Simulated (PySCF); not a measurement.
**SMILES O=S1(=O)CCSCO1, C3H6O3S2**

Geometry:
```json
{"atom": "O1", "x (Å)": "-0.036", "y (Å)": "-2.708", "z (Å)": "-0.350"}
{"atom": "S2", "x (Å)": "0.145", "y (Å)": "-1.394", "z (Å)": "0.155"}
{"atom": "O3", "x (Å)": "0.486", "y (Å)": "-1.205", "z (Å)": "1.530"}
{"atom": "C4", "x (Å)": "-1.286", "y (Å)": "-0.350", "z (Å)": "-0.233"}
{"atom": "C5", "x (Å)": "-0.974", "y (Å)": "1.040", "z (Å)": "0.268"}
{"atom": "S6", "x (Å)": "0.375", "y (Å)": "1.791", "z (Å)": "-0.702"}
{"atom": "C7", "x (Å)": "1.662", "y (Å)": "0.571", "z (Å)": "-0.312"}
{"atom": "O8", "x (Å)": "1.291", "y (Å)": "-0.699", "z (Å)": "-0.755"}
{"atom": "H9", "x (Å)": "-1.423", "y (Å)": "-0.395", "z (Å)": "-1.310"}
{"atom": "H10", "x (Å)": "-2.137", "y (Å)": "-0.790", "z (Å)": "0.280"}
{"atom": "H11", "x (Å)": "-1.826", "y (Å)": "1.713", "z (Å)": "0.164"}
{"atom": "H12", "x (Å)": "-0.664", "y (Å)": "0.996", "z (Å)": "1.314"}
{"atom": "H13", "x (Å)": "1.821", "y (Å)": "0.560", "z (Å)": "0.771"}
{"atom": "H14", "x (Å)": "2.567", "y (Å)": "0.870", "z (Å)": "-0.841"}
```

Theory: PySCF, GIAO BHandHLYP/pcSseg-1 magnetisability, rotational g tensor and spin-rotation constants, non-relativistic, gas phase. Geometry: GFN2-xTB.

(1) Give the nuclear spin-rotation constants along the inertial axes (H = +C I·J) beside the isotropic shieldings.

(2) How do the rotational constants and the g tensor change when H9, H10, H11, H12, H13, H14 are replaced by deuterium?

Results:

(1) Rotational constants 2.9322, 1.2814, 1.1209 GHz. A star marks the isotopologue with that one atom substituted, in its own axes.
```tsv
atom	isotope	Caa (kHz)	Cbb (kHz)	Ccc (kHz)	mean (kHz)	σ (ppm)
H9	1H	-0.344	-0.146	0.050	-0.147	28.8
H10	1H	-0.237	0.022	-0.140	-0.118	28.8
H11	1H	-0.175	-0.025	-0.127	-0.109	29.2
H12	1H	-0.298	-0.131	0.037	-0.131	28.3
H13	1H	-0.290	-0.118	0.068	-0.113	26.0
H14	1H	-0.230	0.036	-0.114	-0.102	27.0
O1	17O*	-0.699	-0.262	-0.252	-0.404	124.4
S2	33S*	1.181	0.596	0.375	0.717	187.5
C4	13C*	0.579	0.264	0.232	0.358	127.0
C5	13C*	0.468	0.203	0.184	0.285	154.9
S6	33S*	0.961	0.285	0.285	0.511	473.4
C7	13C*	0.566	0.306	0.262	0.378	114.1
O8	17O*	-0.705	-0.227	-0.258	-0.397	132.7
```
For the geometry as given, no vibrational averaging.

(2) Constants 2.5320, 1.2402, 1.0551 GHz; g -0.0238, -0.0223, -0.0181, against -0.0274, -0.0229, -0.0191 before.

Time and hardware: the PySCF run behind this (14 atoms in its input) took 24 s (wall time) on one thread of Arm Neoverse V2, with a peak memory of 0.82 GiB. The host was shared, so the time is rough.
